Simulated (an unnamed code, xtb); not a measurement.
**Two isomers of C4H10Si**

Structure I: `C[SiH]1CCC1`, a singlet. Structure II: `C=C(C)[SiH2]C`, a singlet. Both are isolated molecules in the gas phase, relaxed with r2SCAN-D4/def2-SVP; the shapes shown needn't be the lowest conformers.

I (Å):

```yaml
atoms:
  - { symbol: C, position_ang: [-2.1429, 0.4816, 0.6989] }
  - { symbol: C, position_ang: [1.0605, 0.9143, 1.3067] }
  - { symbol: C, position_ang: [1.6676, 1.7552, 0.1431] }
  - { symbol: C, position_ang: [0.3873, 2.0555, -0.6937] }
  - { symbol: Si, position_ang: [-0.3602, 0.5052, 0.1124] }
  - { symbol: H, position_ang: [-2.3788, 1.3801, 1.2909] }
  - { symbol: H, position_ang: [-2.3403, -0.4021, 1.3279] }
  - { symbol: H, position_ang: [-2.8393, 0.4438, -0.1549] }
  - { symbol: H, position_ang: [-0.0772, -0.7306, -0.6879] }
  - { symbol: H, position_ang: [1.7106, 0.1429, 1.7465] }
  - { symbol: H, position_ang: [0.7081, 1.5728, 2.1203] }
  - { symbol: H, position_ang: [2.2386, 2.6466, 0.4594] }
  - { symbol: H, position_ang: [2.3568, 1.1269, -0.4473] }
  - { symbol: H, position_ang: [-0.1146, 2.9672, -0.3240] }
  - { symbol: H, position_ang: [0.5234, 2.1554, -1.7812] }
```

II (Å):

```xyz
15

C    -1.4376    2.5387    0.1356
C    -0.1007    2.3881    0.1514
C     0.7776    2.9975   -0.9101
C     1.6933   -0.0620    0.8166
Si    0.7207    1.3882    1.5208
H    -1.9414    3.1151   -0.6531
H    -2.0815    2.0983    0.9050
H     1.5274    3.6766   -0.4671
H     1.3473    2.2229   -1.4533
H     0.1926    3.5686   -1.6492
H    -0.3369    0.9024    2.4601
H     1.6648    2.2715    2.2816
H     2.4931    0.2854    0.1430
H     2.1661   -0.6474    1.6213
H     1.0356   -0.7362    0.2450
```

Quicker runs give these differences E(II) − E(I): GFN2-xTB +4.0 kcal/mol; HF/STO-3G +25.1 kcal/mol (at GFN2-xTB geometries); r2SCAN-D4/def2-SVP//GFN2-xTB +4.7 kcal/mol.

Q: Estimate E(II) − E(I) at the level CCSD(T)/def2-SVP + ΔMP2/def2-TZVPP.

A: Calculated at CCSD(T)/def2-SVP + ΔMP2/def2-TZVPP: E(II) − E(I) = +3.8 kcal/mol, so structure I lies lower.

The same difference at several levels:

```json
{"level": "GFN2-xTB", "geometry": "GFN2-xTB", "E(II) − E(I) (kcal/mol)": "+4.0", "departure from the last row (kcal/mol)": "+0.1", "job, with rough time for the two": "optimisation"}
{"level": "HF/STO-3G", "geometry": "GFN2-xTB", "E(II) − E(I) (kcal/mol)": "+25.1", "departure from the last row (kcal/mol)": "+21.3", "job, with rough time for the two": "single point, 0.84 s"}
{"level": "r2SCAN-D4/def2-SVP//GFN2-xTB", "geometry": "GFN2-xTB", "E(II) − E(I) (kcal/mol)": "+4.7", "departure from the last row (kcal/mol)": "+0.8", "job, with rough time for the two": "single point, 6.2 s"}
{"level": "r2SCAN-D4/def2-SVP", "geometry": "r2SCAN-D4/def2-SVP", "E(II) − E(I) (kcal/mol)": "+5.7", "departure from the last row (kcal/mol)": "+1.9", "job, with rough time for the two": "optimisation, 96 s"}
{"level": "HF/def2-SVP", "geometry": "r2SCAN-D4/def2-SVP", "E(II) − E(I) (kcal/mol)": "−0.6", "departure from the last row (kcal/mol)": "−4.5", "job, with rough time for the two": "part of the CCSD(T) run"}
{"level": "MP2/def2-SVP", "geometry": "r2SCAN-D4/def2-SVP", "E(II) − E(I) (kcal/mol)": "+4.7", "departure from the last row (kcal/mol)": "+0.8", "job, with rough time for the two": "part of the CCSD(T) run"}
{"level": "CCSD(T)/def2-SVP", "geometry": "r2SCAN-D4/def2-SVP", "E(II) − E(I) (kcal/mol)": "+2.0", "departure from the last row (kcal/mol)": "−1.8", "job, with rough time for the two": "single point"}
{"level": "CCSD(T)/def2-SVP + ΔMP2/def2-TZVPP", "geometry": "r2SCAN-D4/def2-SVP", "E(II) − E(I) (kcal/mol)": "+3.8", "departure from the last row (kcal/mol)": "", "job, with rough time for the two": "single point, 74 s"}
```

As drawn, II has 1 C=C, 1 Si–H in place of 1 C–Si, 1 C–C, 1 C–H. Structure I has a 4-membered ring, II no ring.

HF/def2-SVP puts the two in the other order. The largest departure from CCSD(T)/def2-SVP + ΔMP2/def2-TZVPP is that of HF/STO-3G, 21.3 kcal/mol. The last row adds to CCSD(T) the change of the MP2 difference between the two basis sets, here +1.8 kcal/mol.

With thermal terms from frequencies at re-optimised GFN2-xTB minima (ideal gas, soft modes damped towards free rotors, one conformer each, 298.15 K, 1 atm): the zero-point term adds −3.2 kcal/mol; ΔH is +1.3 and ΔG −0.1 kcal/mol. In free energy the two are nearly level.

The correlated steps freeze 9 core orbitals. Codes used: unnamed code, xtb 6.7.1; the last row on 2 threads of Intel(R) Xeon(R) Processor @ 2.70GHz on a shared host.

Wall-clock times with 15 atoms in the input: unnamed code (10 runs), 0.41 to 53 s each. They ran on 2 threads of Intel Xeon at 2.7 GHz. The times give a sense of scale. The machines were shared, and the unnamed code was a development build.
